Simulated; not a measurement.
Reactions of BFH$_{4}$O$_{2}$Si (`BO[SiH](O)F`).

Gas-phase electronic energies from the program, PBE0-D4/def2-TZVP geometries. CBS: MP2 limit from def2 TZ/QZ plus the TZ coupled-cluster correction, frozen cores. This one scheme is used for every species. DFT in def2-TZVPP. No spin–orbit coupling; open shells (•) take unrestricted orbitals. For Ge outer-core shells are correlated without core-valence functions, which leaves a few kJ/mol of doubt a bond. Scalar relativity is left out up to krypton. Each species was taken in one conformer, which may not be the lowest.

| reaction | ωB97X-V (kcal/mol) | CCSD(T)/CBS(def2) (kcal/mol) |
| --- | --- | --- |
| `BO[SiH](O)F` + `CC(O)F` → `BOC(C)F` + `O[SiH](O)F` | -1.4 | -1.5 |
| `BO[SiH](O)F` + CH₃OH → `CO[SiH](O)F` + `BO` | -3.6 | -3.0 |
| `BO[SiH](O)F` → `B[O]`• + `O[SiH]F`• | 119.4 | 124.3 |
| `BO[SiH](O)F` + `C#COCF` → `BC(F)OC#C` + `O[SiH](O)F` | 33.9 | 34.3 |
| `BO[SiH](O)F` + `[SH][GeH3]` → `O[SiH](F)[S][GeH3]` + `BO` | 8.0 | 8.4 |
| `BO[SiH](O)F` + CH₄ → `BO[SiH](C)F` + H₂O | 26.5 | 26.2 |
| `BO[SiH](O)F` + `Cl[SiH]1N[SiH2]1` → `BN1[SiH2][SiH]1Cl` + `O[SiH](O)F` | 3.7 | 3.4 |
| `BO[SiH](O)F` + `CC1=CS1` → `BC1=C(C)S1` + `O[SiH](O)F` | 14.9 | 13.9 |
| `BO[SiH](O)F` → `BO` + `O[Si]F` | 59.4 | 59.0 |
| `BO[SiH](O)F` + H₂ → `BO[SiH2]F` + H₂O | 23.6 | 23.5 |

Largest T1 diagnostic: 0.040, for `B[O]`•, so its coupled-cluster energy is less sure.

Wall times of runs on species here (2 to 11 atoms): PBE0-D4/def2-TZVPP single point (23 runs), 0.05 to 10 s each; PBE0-D4/def2-TZVP vibrational analysis (20 runs), 0.15 s to 3.9 min each. They ran on 2 to 4 threads of various Arm Neoverse and Intel Xeon processors (where recorded). Some hosts were shared, and the program was a development build.
